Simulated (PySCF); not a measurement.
Precursor series Zn N(CH3)2-Br. Isolated molecules, 0 K electronic values unless said otherwise. One relaxed conformer stands for each flexible species; it need not be the lowest.

Level of theory: B3LYP-D3(BJ)/def2-TZVP // TPSS-D3(BJ)/def2-SVP run with PySCF. B3LYP has the VWN-RPA correlation part, as in Gaussian. 

```csv
species,LUMO (eV),mean distance from the central atom to its bonded neighbours (Å),HOMO (eV)
0 of 2 N(CH3)2 replaced by Br,-0.53,1.815,-5.53
1 of 2 N(CH3)2 replaced by Br,-1.31,2.032,-5.94
2 of 2 N(CH3)2 replaced by Br ([Zn(Br)2]),-2.17,2.235,-8.30
```
